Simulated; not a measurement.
Reactions of `N[SiH2]OC=O`.

Program: an electronic-structure code. Geometries: PBE0-D4/def2-TZVP. ΔE: electronic, gas phase. CCSD(T)/CBS adds triple-zeta CCSD(T) − MP2 to the extrapolated MP2 energy (def2 sets, frozen cores). This one scheme is used for every species. For Ge, Se outer-core shells are correlated without core-valence functions, which leaves a few kJ/mol of doubt a bond. Scalar relativity is left out up to krypton. One conformer a species, not always the lowest.

```csv
reaction,CCSD/CBS(def2) (kJ/mol)
`N[SiH2]OC=O` + `COCOC` → `CO[SiH2]N` + `COCOC=O`,9
`N[SiH2]OC=O` + `[SiH3][SeH]` → `N[SiH2][SiH2][SeH]` + `O=CO`,102
`N[SiH2]OC=O` + `CCC(C)N` → `CC(N)[SiH2]N` + `CCOC=O`,155
`N[SiH2]OC=O` + `C[S][GeH3]` → `N[SiH2][S][GeH3]` + `COC=O`,57
`N[SiH2]OC=O` + `[NH2][GeH2][OH]` → `N[SiH2][O][GeH2][NH2]` + `O=CO`,-32
`N[SiH2]OC=O` + `[SiH3]C1CC1` → `O=CO[SiH2][SiH3]` + `NC1CC1`,135
`N[SiH2]OC=O` + `N[SiH](O)O` → `N[SiH2]O[SiH](N)O` + `O=CO`,-28
`N[SiH2]OC=O` + `BO` → `BO[SiH2]N` + `O=CO`,-5
`N[SiH2]OC=O` + CH₃OH → `CO[SiH2]N` + `O=CO`,-9
`N[SiH2]OC=O` + `SS` → `N[SiH2]SS` + `O=CO`,32
```

Q: Give the CCSD(T)/CBS values in the same order. (An estimate is asked.)

A: Computed: 9, 99, 153, 55, -33, 133, -29, -4, -9, 28 kJ/mol.

Largest T1 diagnostic: 0.016, for `O=CO`.

Wall times of runs on species here: PBE0-D4/def2-TZVP vibrational analysis (18 runs), 11 s to 6.4 min each. They ran on 2 to 4 threads of various AMD EPYC, Arm Neoverse and Intel Xeon processors (where recorded). Some shared hosts; development build.
